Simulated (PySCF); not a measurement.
Cartesian coordinates (Å):
```xyz
10

C      0.9964     1.0963     0.0079
C      1.6569    -0.1117    -0.0160
C      0.8399    -1.2201    -0.0256
C     -0.5331    -1.1873    -0.0132
C     -1.1337     0.0764     0.0110
C     -0.3685     1.2481     0.0220
H      2.7387    -0.1846    -0.0265
H     -1.1361    -2.0854    -0.0215
H     -2.2150     0.1493     0.0214
H     -0.8453     2.2190     0.0406
```
Charge 0, spin multiplicity 3.

Q: Predict the total energy, highest occupied spin orbital and dipole moment from PySCF with B3LYP-D3(BJ)/def2-TZVP.

A: 
```yaml
total_energy: -230.9720 Ha
highest_occupied_spin_orbital: -6.32 eV
dipole_moment: 0.85 D
```
